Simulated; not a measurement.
Calculated with an electronic-structure code (gas phase, PBE0-D4/def2-TZVP geometries, no zero-point term in ΔE). CCSD(T)/CBS adds triple-zeta CCSD(T) − MP2 to the extrapolated MP2 energy (def2 sets, frozen cores). DFT in def2-TZVPP. Scalar relativity is left out up to krypton. One conformer a species, not always the lowest.

Reaction (redistribution): `O[SiH](S)Cl` + `N[CH2][Zn][F]` → `N[SiH](O)S` + `[F][Zn][CH2]Cl`

`O[SiH](S)Cl`:

```xyz
7

O    -0.125   -1.630   -0.413
Si    0.167   -0.216    0.339
S    -1.381    1.151   -0.170
Cl    1.968    0.607   -0.208
H    -0.259   -1.616   -1.364
H     0.247   -0.531    1.774
H    -0.618    2.235    0.042
```

`N[CH2][Zn][F]`:

Cartesian coordinates in Å:
```
N -0.514 -0.377 1.088
C 0.485 -0.244 0.032
Zn -0.044 1.106 -1.252
F -0.526 2.334 -2.411
H -1.375 -0.772 0.734
H -0.186 -1.000 1.817
H 1.412 0.133 0.476
H 0.747 -1.179 -0.484
```

`N[SiH](O)S`:

Cartesian coordinates in Å:
```
N 0.154 0.127 -1.420
Si 0.203 -0.173 0.248
O -0.481 -1.613 0.649
S -0.943 1.299 1.291
H 0.835 -0.285 -2.036
H -0.720 0.307 -1.887
H 1.631 -0.141 0.650
H -0.535 -1.836 1.580
H -0.144 2.316 0.926
```

`[F][Zn][CH2]Cl`:

Cartesian coordinates in Å:
```
F -1.715 -0.296 -2.415
Zn -0.681 -0.201 -1.009
C 0.449 -0.071 0.545
Cl 0.261 1.560 1.263
H 1.503 -0.197 0.302
H 0.183 -0.795 1.313
```

| species | ωB97X-V energy (Eh) |
| --- | --- |
| `O[SiH](S)Cl` | -1224.92241 |
| `N[CH2][Zn][F]` | -1974.37318 |
| `N[SiH](O)S` | -820.72079 |
| `[F][Zn][CH2]Cl` | -2378.56800 |

Task: Work out ΔE.

Result: ΔE = (-820.72079) + (-2378.56800) − (-1224.92241) − (-1974.37318) = 0.00680 Eh = +17.9 kJ/mol. CCSD(T)/CBS gives +15.2 kJ/mol.

Largest T1 diagnostic among the species: 0.015.

In def2-TZVPP, CCSD(T) changes the Hartree–Fock value by +4.5 kJ/mol (the triples alone add +0.5 kJ/mol) and MP2 changes it by +6.5 kJ/mol.

Wall times of runs on species here (6 to 9 atoms): PBE0-D4/def2-TZVPP single point (4 runs), 2.2 to 4.2 s each on 2 to 4 threads; wB97X-V/def2-TZVPP single point (4 runs), 5.5 to 13 s each on 2 to 4 threads; PBE0-D4/def2-TZVP relaxation (4 runs), 14 to 45 s each on 2 to 4 threads; CCSD(T)/def2-TZVPP single point (2 runs), 72 s to 1.9 min each on 2 threads; PBE0-D4/def2-TZVP vibrational analysis (3 runs), 62 s to 2.4 min each on 2 to 4 threads. The processor was Arm Neoverse V1. The hosts were shared with other jobs. The program was a development build.
